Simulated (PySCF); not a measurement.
**Mayer bond orders and bond lengths**

Species: p-anisaldehyde, C8H8O2.
Atom-mapped SMILES: `[CH3:1][O:2][c:3]1[cH:4][cH:5][c:6]([CH:7]=[O:8])[cH:9][cH:10]1` (hydrogens: H11, H12, H13 on C1; H14 on C4; H15 on C5; H16 on C7; H17 on C9; H18 on C10)

Cartesian coordinates in Å at the GFN2-xTB level; atoms count from 1:
```
atom  x, y, z in Å
C1    -3.1805    0.1925   -0.1366
O2    -2.1803   -0.7699   -0.3815
C3    -0.8852   -0.4300   -0.1930
C4    -0.4428    0.8246    0.2275
C5     0.9069    1.0569    0.3849
C6     1.8450    0.0562    0.1313
C7     3.2688    0.3312    0.3072
O8     3.7399    1.3839    0.6627
C9     1.3957   -1.1990   -0.2891
C10    0.0524   -1.4390   -0.4488
H11   -4.1249   -0.3041   -0.3526
H12   -3.1746    0.5198    0.9077
H13   -3.0707    1.0616   -0.7925
H14   -1.1438    1.6183    0.4312
H15    1.2625    2.0232    0.7100
H16    3.9227   -0.5355    0.0806
H17    2.1119   -1.9829   -0.4892
H18   -0.3118   -2.4016   -0.7717
```

Bond orders from the PBE0/pcSseg-1 density (PySCF). Geometry: GFN2-xTB, one conformer, isolated molecule.

How far do the computed orders between heavy atoms stray from the drawn ones?

The largest departure is 0.184, at C6–C9 (drawn aromatic, 1.316), counting aromatic bonds as 1.5. The bonds drawn aromatic range from 1.32 to 1.50.

Give the Mayer order of every bond between heavy atoms, beside its length.

```csv
bond,drawn as,length (Å),Mayer order
C1–O2,single,1.409,0.901
O2–C3,single,1.352,1.035
C3–C4,aromatic,1.395,1.330
C4–C5,aromatic,1.379,1.463
C5–C6,aromatic,1.395,1.377
C6–C7,single,1.461,1.043
C7–O8,double,1.207,1.982
C6–C9,aromatic,1.398,1.316
C9–C10,aromatic,1.374,1.500
C10–C3,aromatic,1.401,1.365
```

Bonds between the same two heavy elements. C–O: lowest C1–O2 (0.901, 1.409 Å), highest C7–O8 (1.982, 1.207 Å). C–C: lowest C6–C7 (1.043, 1.461 Å), highest C9–C10 (1.500, 1.374 Å); in 1 of the 21 pairs the longer bond (by over 0.003 Å) has the higher order (by 0.02 or more).

And the bonds to hydrogen?

C–H: 0.94 to 0.97 (8 bonds).

Sum the orders of all bonds at each heavy atom with more than one neighbour and set the sums beside the valence in the SMILES.

C1 3.778 (drawn 4), O2 1.936 (drawn 2), C3 3.730 (drawn 4), C4 3.738 (drawn 4), C5 3.792 (drawn 4), C6 3.736 (drawn 4), C7 3.979 (drawn 4), C9 3.784 (drawn 4), C10 3.820 (drawn 4). Orders between atoms that aren't bonded are not in these sums.

For a closed shell the Mayer order of atoms A and B is Σ (PS)μν (PS)νμ over the basis functions μ on A and ν on B, with P the density and S the overlap matrix.

The run behind these numbers computed NMR shieldings as well. Hardware: an Arm Neoverse V2 with one thread, no GPU (shared host). Cost: 30 s of wall time.
